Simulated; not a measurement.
Reactions of `C[Se][SiH2]N`.

Calculated with an electronic-structure code (gas phase, PBE0-D4/def2-TZVP geometries, no zero-point term in ΔE). CCSD(T)/CBS adds triple-zeta CCSD(T) − MP2 to the extrapolated MP2 energy (def2 sets, frozen cores). This one scheme is used for every species. Elements past krypton have def2 core potentials. For Ga, Ge, Se, Sn outer-core shells are correlated without core-valence functions, which leaves a few kJ/mol of doubt a bond. Scalar relativity is left out up to krypton. One conformer a species, not always the lowest.

Order these by ΔE at CCSD(T)/CBS, lowest first. (Best estimate.)
A. `C[Se][SiH2]N` + `[NH2][GeH2][Cl]` → `C[Se][GeH2][Cl]` + `N[SiH2]N`
B. `C[Se][SiH2]N` + `[CH3][GaH][O]CF` → `[CH3][GaH][Se]C` + `N[SiH2]OCF`
C. `C[Se][SiH2]N` + `CCN` → `CC(N)[SiH2]N` + `C[SeH]`
D. `C[Se][SiH2]N` + `[CH3][SnH]([OH])[F]` → `C[Se][SiH2]O` + `[CH3][SnH]([NH2])[F]`
E. `C[Se][SiH2]N` + `[CH3][AlH2]` → `[CH3][AlH][Se]C` + `N[SiH3]`

B (-17.2 kcal/mol), E (-13.1 kcal/mol), A (-9.5 kcal/mol), D (-2.1 kcal/mol), C (+19.8 kcal/mol).

Largest T1 diagnostic: 0.013, for `[CH3][SnH]([OH])[F]`.

Wall-clock times of runs on species here (6 to 15 atoms): PBE0-D4/def2-TZVP relaxation (16 runs), 4 s to 1.9 min each; PBE0-D4/def2-TZVP vibrational analysis (13 runs), 15 s to 3.6 min each. They ran on 2 to 4 threads of various AMD EPYC, Arm Neoverse and Intel Xeon processors (where recorded). Some hosts were shared, and the program was a development build.
